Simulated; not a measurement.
Question: Numerical settings for neutral berkelium, [Rn] 5f9 7s2. Calculated with a radial shooting solver on a logarithmic mesh with Libxc functionals: scalar-relativistic Kohn-Sham, PBE, spin-polarised, spherical densities, finite nucleus; open shells are filled with parallel spins first (spin-orbit coupling, left out, can overturn this in heavy ions); Fermi nuclear charge, rms radius 5.82 fm (estimated from 0.836 A^(1/3) + 0.57 fm). The defaults (mesh step 0.008 in ln r, mesh end at 40 bohr or more with all orbitals vanishing there, Anderson mixing 0.5 over 9 steps, residual threshold near 1e-9 with the energy settled to 1e-9 hartree or 1e-11 of itself, here a cap of 86 iterations) give E = -32048.244 hartree and 5f at -1.988 eV in 15 iterations. Run on one thread of a shared host, so times are rough (Arm Neoverse V2): 0.33 s of CPU time, 0.33 s wall, 15 iterations on 2440 mesh points. One setting is changed at a time: mesh step in ln r 0.05; mesh step in ln r 0.12; mesh step in ln r 0.003; mesh end (bohr) 20; mesh end (bohr) 3; residual threshold 0.001; residual threshold 0.01; mixing 0.2; linear mixing, mixing 0.05; linear mixing, mixing 0.5; mixing history 20; iteration cap 3. Which runs fail to converge, and which converge to a wrong energy?

Answer: Not converged within the cap: mesh step in ln r 0.12; linear mixing, mixing 0.05; iteration cap 3. Settled on a wrong energy, with an occupied level pushed above zero by the early mesh end: mesh end (bohr) 3 (+3.87 hartree). Apart from these: no run marked as converged misses the energy by more than 1 mhartree.
